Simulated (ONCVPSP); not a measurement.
**polonium (Po), ONCV: configuration errors across variants**

```
Element                 : polonium (Po)
Generator               : ONCVPSP 4.0.1
Type                    : optimised norm-conserving Vanderbilt (ONCV)
Functional              : PW91
Relativity              : scalar-relativistic
Frozen core             : [Kr] 4d10 4f14
Valence charge          : 24
Reference configuration : 5s2 5p6 5d10 6s1.5 6p4.5
Partial waves           : 5s+6s: rc 1.55 bohr, ncon 4, nbas 8, qcut 7.5 1/bohr, 2 projectors; 5p+6p: rc 1.35 bohr, ncon 5, nbas 8, qcut 9.9 1/bohr, 2 projectors; 5d: rc 1.90 bohr, ncon 3, nbas 8, qcut 9.6 1/bohr, 2 projectors, debl 1 Ha
Local potential         : polynomial inside 0.85 bohr (lpopt 5, dvloc0 0 Ha)
Core correction         : polynomial model core, fcfact 0.6
```

In the d channel the program set the typed energies aside and used -1.252, 0.250 Ha.

All-electron excitation energies from the reference (eV): (1) 5s2 5p6 5d10 6s2 6p4 -5.698; (2) 5s2 5p6 5d10 6s2 6p3 3.571; (3) 5s2 5p6 5d10 6s2 6p2 20.642; (4) 5s2 5p6 5d10 6s2 6p0 80.943.

A true bound ghost makes a file unfit for plane-wave use even where its test errors are small: the radial tests pick states by their node count and pass the ghost by.

Errors AE − PS in meV (a dash: test not solved or not reliable):

| change | (1) | (2) | (3) | (4) | bound ghosts | GHOST(+) flags above zero |
| --- | --- | --- | --- | --- | --- | --- |
| base | -0.3 | -4.2 | -12 | -42 | s | p |
| all radii but the core radius scaled by about 0.81 (s 1.26, p 1.10, d 1.54 bohr); local potential polynomial inside 0.68 bohr (lpopt 5, dvloc0 0 Ha) | 0.0 | -3.9 | -11 | -39 | s | p |
| all radii but the core radius scaled by about 0.86 (s 1.34, p 1.16, d 1.64 bohr); local potential polynomial inside 0.74 bohr (lpopt 5, dvloc0 0 Ha) | -0.3 | -4.1 | -12 | -38 | s | p |
| all radii but the core radius scaled by about 0.97 (s 1.50, p 1.30, d 1.84 bohr); local potential polynomial inside 0.82 bohr (lpopt 5, dvloc0 0 Ha) | -0.1 | -4.0 | -11 | -40 | s | p |
| all radii but the core radius scaled by about 1.06 (s 1.64, p 1.44, d 2.02 bohr); local potential polynomial inside 0.90 bohr (lpopt 5, dvloc0 0 Ha) | +0.1 | -4.2 | -12 | -37 | d, s | none |
| all radii but the core radius scaled by about 1.13 (s 1.74, p 1.52, d 2.14 bohr); local potential polynomial inside 0.96 bohr (lpopt 5, dvloc0 0 Ha) | -0.3 | -4.5 | -12 | -43 | none | s |
| all radii but the core radius scaled by about 1.23 (s 1.92, p 1.66, d 2.34 bohr); local potential polynomial inside 1.04 bohr (lpopt 5, dvloc0 0 Ha) | -0.7 | -5.0 | -13 | -47 | none | none |

Question: Give the same row for: all radii but the core radius scaled by about 1.32 (s 2.04, p 1.78, d 2.50 bohr); local potential polynomial inside 1.12 bohr (lpopt 5, dvloc0 0 Ha).

Answer: -1.0, -5.5, -14, -53; bound ghosts: none; GHOST(+) flags above zero: none.

Time and hardware: 8 timed runs behind this took 4.3 to 4.7 s of wall time each (median 4.5 s), on one thread (processor not recorded).
